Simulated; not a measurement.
Reactions of `[SiH3][SiH]1[CH2][AlH]1`.

Program: an electronic-structure code. Geometries: PBE0-D4/def2-TZVP. ΔE: electronic, gas phase. CBS: MP2 limit from def2 TZ/QZ plus the TZ coupled-cluster correction, frozen cores. This one scheme is used for every species. Functionals use def2-TZVPP. def2 core potentials past Kr. For Cd, Ga outer-core shells are correlated without core-valence functions, which leaves a few kJ/mol of doubt a bond. Scalar relativity is left out up to krypton. Each species was taken in one conformer, which may not be the lowest.

| reaction | CCSD(T)/CBS(def2) (eV) |
| --- | --- |
| `[SiH3][SiH]1[CH2][AlH]1` + `C=C(C)[SiH2]F` → `C=C(C)[SiH2][SiH3]` + `F[SiH]1[CH2][AlH]1` | 0.22 |
| `[SiH3][SiH]1[CH2][AlH]1` + `[NH2][GaH][SiH3]` → `[SiH3][NH][GaH][SiH3]` + `[CH2]1[AlH][SiH2]1` | ? |
| `[SiH3][SiH]1[CH2][AlH]1` + `C=C1CC1C` → `C=C1CC1[SiH3]` + `C[SiH]1[CH2][AlH]1` | ? |
| `[SiH3][SiH]1[CH2][AlH]1` + `O[SiH2]CCl` → `[SiH3][SiH2]CCl` + `O[SiH]1[CH2][AlH]1` | 0.31 |
| `[SiH3][SiH]1[CH2][AlH]1` + `FCCl` → `Cl[SiH]1[CH2][AlH]1` + `FC[SiH3]` | ? |
| `[SiH3][SiH]1[CH2][AlH]1` + `BN([SiH3])[SiH2]Cl` → `[CH2]1[AlH][SiH2]1` + `BN([SiH2][SiH3])[SiH2]Cl` | 0.17 |
| `[SiH3][SiH]1[CH2][AlH]1` + `[OH][Cd][OH]` → `[OH][Cd][O][SiH3]` + `[CH2]1[AlH][SiH2]1` | -0.93 |
| `[SiH3][SiH]1[CH2][AlH]1` + `FC1(F)C=CC1` → `F[Si]1([SiH3])[CH2][AlH]1` + `FC1C=CC1` | -1.65 |
| `[SiH3][SiH]1[CH2][AlH]1` + `N[CH2][Zn][F]` → `N[CH2][Zn][SiH3]` + `F[SiH]1[CH2][AlH]1` | -0.36 |
| `[SiH3][SiH]1[CH2][AlH]1` + `OC(F)F` → `FC(F)O[SiH3]` + `[CH2]1[AlH][SiH2]1` | -0.66 |

(1) Fill in the missing values. (Estimate.)

Largest T1 diagnostic: 0.017, for `[OH][Cd][OH]`.

Answers

(1) The calculation gave: `[SiH3][SiH]1[CH2][AlH]1` + `[NH2][GaH][SiH3]` → `[SiH3][NH][GaH][SiH3]` + `[CH2]1[AlH][SiH2]1`: -0.40 eV; `[SiH3][SiH]1[CH2][AlH]1` + `C=C1CC1C` → `C=C1CC1[SiH3]` + `C[SiH]1[CH2][AlH]1`: -0.23 eV; `[SiH3][SiH]1[CH2][AlH]1` + `FCCl` → `Cl[SiH]1[CH2][AlH]1` + `FC[SiH3]`: -1.18 eV.

Wall-clock times of runs on species here (5 to 15 atoms): PBE0-D4/def2-TZVPP single point (27 runs), 0.5 to 6.5 s each on 2 to 4 threads, plus one NVIDIA H100 GPU for one of the runs; PBE0-D4/def2-TZVP vibrational analysis (20 runs), 9.5 s to 4.9 min each on 2 to 4 threads. They ran on various AMD EPYC, Arm Neoverse and Intel Xeon processors (where recorded). Some hosts and some GPUs were shared with other jobs. The program was a development build.
